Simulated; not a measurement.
The numbers below are computed, except where a source is named.
Trend from Cr2+ to Sg2+: ionisation energy by Delta-SCF between NIST ground configurations, and size. Level of theory: non-relativistic Kohn-Sham, LDA (Slater exchange, Perdew-Wang correlation), spin-polarised, spherical densities, point nucleus; open shells are filled with parallel spins first (spin-orbit coupling, left out, can overturn this in heavy ions) (a radial shooting solver on a logarithmic mesh with Libxc functionals).

| species | configuration | configuration of the ion | IE (eV) | NIST (eV) | kind | -e(HOMO) (eV) | outermost | <r> outermost (bohr) |
|---|---|---|---|---|---|---|---|---|
| Cr2+ | [Ar] 3d4 | [Ar] 3d3 | 32.446 | 30.96 | exp. | 24.499 (3d) | 3d | 1.20 |
| Mo2+ | [Kr] 4d4 | [Kr] 4d3 | 28.262 | 27.1 | semi-emp. | 22.313 (4d) | 4d | 1.70 |
| W2+ | [Xe] 4f14 5d4 | [Xe] 4f14 5d3 | 27.336 | 26.0 | semi-emp. | 21.731 (5d) | 5d | 1.83 |
| Sg2+ | [Rn] 5f14 6d3 7s1 | [Rn] 5f14 6d3 | 21.366 | 25.8 | semi-emp. | 18.134 (7s) | 7s | 3.16 |

Reference values: NIST Atomic Spectra Database (exp. = measured, semi-emp. = semi-empirical, theory = theoretical value adopted there). Relativity is left out here, which matters for elements this heavy. Open shells are spherical and high-spin; term and fine-structure splittings are not resolved.

Time and hardware: 8 timed runs behind this needed 0.11 to 0.29 s of wall time each (median 0.2 s), on one thread (processor not recorded).
